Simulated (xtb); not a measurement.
Here is a job for xtb.
```
$ xtb mol.xyz --gfn 2 --chrg 1 --opt vtight --json

# file mol.xyz
5

C     -0.11085348     0.03336349     0.03875517
Si     1.72766435     0.03456088     0.04926674
H     -0.54924966    -0.54714451    -0.72217121
H     -0.51347005     1.02601866    -0.10093456
H     -0.56969850    -0.38856402     0.95360327
```

Q: What does this run give for the HOMO-LUMO gap, total energy at the end of the optimisation?

A: 
```yaml
HOMO-LUMO gap: 2.83 eV
total_energy_at_the_end_of_the_optimisation: -4.9074 Eh
```
